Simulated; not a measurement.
Reactions of BCl₂H (`ClBCl`).

Program: an electronic-structure code. Geometries: PBE0-D4/def2-TZVP. ΔE: electronic, gas phase. CCSD(T)/CBS adds triple-zeta CCSD(T) − MP2 to the extrapolated MP2 energy (def2 sets, frozen cores). Small cases extrapolate CCSD(T) itself. Functionals use def2-TZVPP. B3LYP here is the variant with VWN-RPA as its local correlation; programs differ in this. No spin–orbit coupling; open shells (•) take unrestricted orbitals. def2 core potentials past Kr. For Sb, Se outer-core shells are correlated without core-valence functions, so the limit isn't a true one: a few kJ/mol of doubt a bond, and 10 to 20 or more in all where bonds break to atoms. Scalar relativity is left out up to krypton. One conformer a species, not always the lowest.

```
                                             reaction  B2PLYP (kJ/mol)  B3LYP-D4 (kJ/mol)  PBE-D4 (kJ/mol)  MP2/CBS(def2) (kJ/mol)
                `ClBCl` + `C[SeH]` → `C[Se]BCl` + HCl               10                  9                4                       1
                       `ClBCl` + H• → `Cl[B]Cl`• + H₂                0                 -8               -2                      14
`ClBCl` + `F[SiH2][SiH3]` → `[SiH3]BCl` + `F[SiH2]Cl`               -1                  1                9                      -5
             `ClBCl` + stibine → `Cl[BH][SbH2]` + HCl               89                 88               85                      78
  `ClBCl` + `CN[SiH](S)Cl` → `CNBCl` + `S[SiH](Cl)Cl`              -85                -84              -84                     -84
                         `ClBCl` + H₂O → `OBCl` + HCl              -58                -58              -52                     -49
               `ClBCl` + silanol → `[SiH3]OBCl` + HCl              -54                -59              -48                     -52
                 `ClBCl` + `N=C=O` → `O=C=NBCl` + HCl              -21                -24              -16                     -18
                      `ClBCl` + CH₃OH → `COBCl` + HCl              -60                -61              -53                     -55
                     `ClBCl` + CH₃NH₂ → `CNBCl` + HCl              -60                -62              -58                     -59
```

Question: Give the CCSD(T)/CBS values in the same order. (An estimate is asked.)

Answer: Computed: 3, 1, -4, 79, -83, -54, -56, -19, -58, -61 kJ/mol.

Largest T1 diagnostic: 0.018, for `N=C=O`.

Extrapolated directly: `ClBCl` + H• → `Cl[B]Cl`• + H₂; `ClBCl` + H₂O → `OBCl` + HCl.

Wall times of runs on species here (2 to 11 atoms): PBE-D4/def2-TZVPP single point (23 runs), 0.1 to 3.8 s each on 2 to 4 threads; PBE0-D4/def2-TZVPP single point (23 runs), 0.05 to 4.2 s each on 2 to 4 threads; B3LYP-D4/def2-TZVPP single point (23 runs), 0.1 to 6.5 s each on 2 to 4 threads; CCSD(T)/def2-TZVPP single point (23 runs), 0.1 s to 3.5 min each on 2 to 4 threads, plus one NVIDIA H100 GPU for 2 of the runs; PBE0-D4/def2-TZVP relaxation (23 runs), 0.15 to 76 s each on 2 to 4 threads; PBE0-D4/def2-TZVP vibrational analysis (22 runs), 0.15 s to 3.2 min each on 2 to 4 threads. They ran on various AMD EPYC and Arm Neoverse processors (where recorded). Some hosts and some GPUs were shared with other jobs. The program was a development build.
